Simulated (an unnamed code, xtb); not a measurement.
**Two isomers of C4H2N2OSe**

We compare X, `N#Cc1cc(O)[se]n1`, a singlet, with Y, `N#Cc1nc[se]c1O`, a singlet. Both are isolated molecules in the gas phase, relaxed with PBE0-D3(BJ)/def2-SVP; the shapes shown needn't be the lowest conformers.

X (Å):

```xyz
10

C     0.7107    0.1898    1.0282
C     0.5278    1.0260   -0.1288
C    -0.5318    1.9858   -0.1950
C    -0.5159    2.6678   -1.3840
N     0.8316   -0.4685    1.9735
N     1.3617    0.8892   -1.1335
O    -1.3170    3.6272   -1.8337
Se    0.9036    2.0473   -2.4317
H    -1.2551    2.1458    0.6058
H    -1.9932    3.8287   -1.1739
```

Y (Å):

```yaml
atoms:
  - { symbol: C, position_ang: [-1.3794, 0.2382, -0.1938] }
  - { symbol: C, position_ang: [-0.3642, 1.2393, -0.2012] }
  - { symbol: C, position_ang: [1.5043, 2.1619, 0.5750] }
  - { symbol: C, position_ang: [-0.3719, 2.2853, -1.1058] }
  - { symbol: N, position_ang: [-2.2138, -0.5667, -0.2031] }
  - { symbol: N, position_ang: [0.6689, 1.2006, 0.6992] }
  - { symbol: O, position_ang: [-1.3047, 2.4559, -2.0349] }
  - { symbol: Se, position_ang: [1.1098, 3.3895, -0.8100] }
  - { symbol: H, position_ang: [2.3907, 2.3028, 1.1978] }
  - { symbol: H, position_ang: [-1.1413, 3.2386, -2.5712] }
```

**Question.** Estimate E(Y) − E(X) at the level CCSD(T)/def2-SVP + ΔMP2/def2-TZVPP.

**Answer.** Too close to call at this level: CCSD(T)/def2-SVP + ΔMP2/def2-TZVPP gives E(Y) − E(X) = +0.15 kcal/mol.

The same difference at several levels:

```
                             level              geometry  E(Y) − E(X) (kcal/mol)  departure from the last row (kcal/mol)  job, with rough time for the two
                          GFN2-xTB              GFN2-xTB                     +1.51                                   +1.36                      optimisation
                         HF/STO-3G              GFN2-xTB                     −1.20                                   −1.35              single point, 0.52 s
                r2SCAN-D4/def2-SVP              GFN2-xTB                     −3.83                                   −3.98               single point, 3.9 s
              PBE0-D3(BJ)/def2-SVP  PBE0-D3(BJ)/def2-SVP                     −3.27                                   −3.42                optimisation, 37 s
                       HF/def2-SVP  PBE0-D3(BJ)/def2-SVP                     −2.76                                   −2.91           part of the CCSD(T) run
                      MP2/def2-SVP  PBE0-D3(BJ)/def2-SVP                     −2.05                                   −2.20           part of the CCSD(T) run
                  CCSD(T)/def2-SVP  PBE0-D3(BJ)/def2-SVP                     −2.45                                   −2.60                      single point
CCSD(T)/def2-SVP + ΔMP2/def2-TZVPP  PBE0-D3(BJ)/def2-SVP                     +0.15                                                        single point, 85 s
```

As drawn, Y has 1 C∷N, 1 C∷Se in place of 1 C∷C, 1 N∷Se (∷ is an aromatic bond).

The largest departure from CCSD(T)/def2-SVP + ΔMP2/def2-TZVPP is that of r2SCAN-D4/def2-SVP, 3.98 kcal/mol. The last row adds to CCSD(T) the change of the MP2 difference between the two basis sets, here +2.60 kcal/mol.

With thermal terms from frequencies at re-optimised GFN2-xTB minima (ideal gas, soft modes damped towards free rotors, one conformer each, 298.15 K, 1 atm): the zero-point term adds −0.24 kcal/mol; ΔH is +0.03 and ΔG −0.21 kcal/mol.

The correlated steps freeze 16 core orbitals; the filled d shell of Se is correlated, in a basis made for valence electrons. Codes used: unnamed code, xtb 6.7.1; the last row on 4 threads of Arm Neoverse V1 on a shared host.
